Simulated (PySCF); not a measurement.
# ECD: `C=C1[C@@H]([SiH2]O)[C@H]1CC`, C6H12OSi

Molfile (atoms numbered from 1):
```
C6H12OSi
     RDKit          3D

 20 20  0  0  0  0  0  0  0  0999 V2000
    0.6098    2.7366    0.0877 C   0  0  0  0  0  0  0  0  0  0  0  0
    0.2847    1.5660   -0.3967 C   0  0  0  0  0  0  0  0  0  0  0  0
    0.7219    0.2756   -0.9413 C   0  0  1  0  0  0  0  0  0  0  0  0
    1.7252   -0.9024    0.1265 Si  0  0  0  0  0  4  0  0  0  0  0  0
    3.0295   -1.1657   -0.8126 O   0  0  0  0  0  0  0  0  0  0  0  0
   -0.7531    0.5814   -0.6910 C   0  0  1  0  0  0  0  0  0  0  0  0
   -1.5234   -0.0923    0.4225 C   0  0  0  0  0  0  0  0  0  0  0  0
   -2.1377   -1.4080   -0.0429 C   0  0  0  0  0  0  0  0  0  0  0  0
   -0.1368    3.4284    0.4454 H   0  0  0  0  0  0  0  0  0  0  0  0
    1.6361    3.0633    0.1400 H   0  0  0  0  0  0  0  0  0  0  0  0
    1.0288    0.2814   -1.9825 H   0  0  0  0  0  0  0  0  0  0  0  0
    1.0548   -2.1804    0.3922 H   0  0  0  0  0  0  0  0  0  0  0  0
    2.1205   -0.2962    1.4015 H   0  0  0  0  0  0  0  0  0  0  0  0
    3.7377   -1.7358   -0.5297 H   0  0  0  0  0  0  0  0  0  0  0  0
   -1.3596    0.7553   -1.5768 H   0  0  0  0  0  0  0  0  0  0  0  0
   -2.3181    0.5792    0.7623 H   0  0  0  0  0  0  0  0  0  0  0  0
   -0.8535   -0.2705    1.2661 H   0  0  0  0  0  0  0  0  0  0  0  0
   -1.3616   -2.0830   -0.3945 H   0  0  0  0  0  0  0  0  0  0  0  0
   -2.6752   -1.8903    0.7703 H   0  0  0  0  0  0  0  0  0  0  0  0
   -2.8352   -1.2322   -0.8595 H   0  0  0  0  0  0  0  0  0  0  0  0
  1  2  2  0
  2  3  1  0
  3  4  1  0
  4  5  1  0
  3  6  1  0
  6  7  1  0
  7  8  1  0
  6  2  1  0
  1  9  1  0
  1 10  1  0
  3 11  1  6
  4 12  1  0
  4 13  1  0
  5 14  1  0
  6 15  1  6
  7 16  1  0
  7 17  1  0
  8 18  1  0
  8 19  1  0
  8 20  1  0
M  END
```

Computed, not measured: PySCF, TDDFT BHandHLYP/def2-SVPD circular dichroism and optical rotation, one conformer, gas phase. Geometry: GFN2-xTB.

The molecule is flexible and this is one conformer; a measurement averages over conformers. States above about 8.3 eV (minus the energy of the highest occupied orbital) lie near or above the ionisation threshold and depend on the basis.

(1) What are the CIP labels of the stereocentres?

(2) List the lowest 12 singlet excitations with oscillator and rotatory strengths.

Results:

(1) C3 S, C6 S.

(2) Rotatory strengths R in 10⁻⁴⁰ esu² cm², velocity form and length form (origin at the centre of mass); f in length form.
```csv
state,E (eV),λ (nm),f,R (velocity),R (length),main
1,6.70,185,0.019,+68.5,+69.1,"HOMO−1→LUMO+1 0.58, HOMO−1→LUMO+2 0.23"
2,7.09,175,0.003,-7.9,-8.8,"HOMO→LUMO 0.71, HOMO→LUMO+1 0.09"
3,7.19,172,0.413,-64.1,-67.4,HOMO→LUMO+1 0.71
4,7.41,167,0.072,-12.8,-8.0,"HOMO→LUMO+2 0.56, HOMO→LUMO+3 0.29"
5,7.59,163,0.004,+11.0,+12.2,"HOMO−2→LUMO+1 0.57, HOMO−2→LUMO+2 0.12"
6,7.62,163,0.004,-26.6,-27.5,"HOMO−2→LUMO 0.46, HOMO−3→LUMO 0.29"
7,7.72,161,0.005,+17.6,+17.7,HOMO−1→LUMO 0.72
8,8.13,153,0.013,+16.5,+16.2,"HOMO→LUMO+7 0.20, HOMO−1→LUMO+2 0.11"
9,8.14,152,0.038,-23.4,-21.6,"HOMO→LUMO+3 0.40, HOMO→LUMO+4 0.28"
10,8.22,151,0.015,+5.2,+5.4,"HOMO→LUMO+7 0.21, HOMO→LUMO+5 0.14"
11,8.28,150,0.038,+47.2,+44.5,"HOMO→LUMO+4 0.28, HOMO−1→LUMO+2 0.21"
12,8.34,149,0.003,+23.5,+24.0,"HOMO−3→LUMO 0.42, HOMO−2→LUMO 0.26"
```

Among the states computed, the strongest CD band (largest |R|) is state 1. The largest dissymmetry factor in size, g = 4R/(D+G), with D and G the electric and magnetic dipole strengths, is -0.1 for state 6 (velocity form, f = 0.003), among bands with |R| over 0.5. The mirror image has the same energies and oscillator strengths and all R with the opposite sign.

Time and hardware: the PySCF run behind this (20 atoms in its input) took 1.7 min of wall time on one thread of Arm Neoverse V2, with a peak memory of 1.2 GiB. The host was shared, so the time is rough.
